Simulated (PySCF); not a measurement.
**Radial density of Db⁸⁸⁺ (dubnium, charge +88)**

M06-2X, [Ne] 3s2 3p5, 2P determinant. All numbers are calculated (PySCF 2.14, the non-relativistic Hamiltonian (point nucleus), in an even-tempered Gaussian basis (18 s from 35 bohr⁻², ratio 2.2; 12 p from 45 bohr⁻², ratio 2.2; 5 d from 180 bohr⁻², ratio 2.4; 4 f from 260 bohr⁻², ratio 2.4; 4 g from 400 bohr⁻², ratio 2.4)).

| r (bohr) | 4πr²ρ (e/bohr) | 4πr²(ρα − ρβ) |
| --- | --- | --- |
| 0.000266 | 0.7042 | 0.0000 |
| 0.000448 | 1.918 | 0.0000 |
| 0.000753 | 5.090 | 0.0000 |
| 0.00127 | 12.93 | 0.0001 |
| 0.00213 | 30.52 | 0.0019 |
| 0.00358 | 63.70 | 0.0154 |
| 0.00603 | 108.6 | 0.1004 |
| 0.0101 | 135.7 | 0.5195 |
| 0.0171 | 125.2 | 1.9133 |
| 0.0287 | 148.2 | 3.6741 |
| 0.0482 | 158.1 | 1.1351 |
| 0.0811 | 67.05 | 3.0666 |
| 0.136 | 67.40 | 9.2056 |
| 0.230 | 7.575 | 0.9828 |
| 0.386 | 0.009938 | 0.0009 |

A non-relativistic calculation at this Z misses sizeable relativistic shifts. Spin-orbit coupling, absent here, splits the open shell strongly.
